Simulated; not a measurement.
Cm0.1+, 95.9 electrons, occupied as [Hg] 5f7 6p(up 3, down 2.9) 6d1 7s2 (fractional occupations, a model configuration). Method: scalar-relativistic Kohn-Sham, PBE, spin-polarised, spherical densities, finite nucleus; open shells are filled with parallel spins first (spin-orbit coupling, left out, can overturn this in heavy ions); Fermi nuclear charge, rms radius 5.8153 fm; computed with a radial shooting solver on a logarithmic mesh with Libxc functionals.

Normalised radial functions P(r) = r R(r), r in bohr:

r         6d down
0.001888   0.0000
0.0026     0.0001
0.003581   0.0002
0.004931   0.0005
0.006845   0.0011
0.009427   0.0024
0.01298    0.0053
0.01788    0.0113
0.02462    0.0228
0.0339     0.0425
0.04669    0.0708
0.0643     0.0996
0.08855    0.1057
0.1219     0.0566
0.1679    -0.0515
0.2313    -0.1447
0.3185    -0.1034
0.4386     0.0835
0.604      0.2304
0.8318     0.1373
1.155     -0.1628
1.59      -0.4401
2.19      -0.5586
3.016     -0.5257
4.153     -0.4082
5.719     -0.2554
7.876     -0.1246
10.85     -0.0425

6d down (empty): eigenvalue -1.840 eV, 3 radial nodes at r = 0.146, 0.386, 0.980 bohr, <r> = 3.45 bohr, 90 % of the charge inside 5.67 bohr.

Cost: the calculation behind this took 0.38 s (wall time) on one thread (processor not recorded).
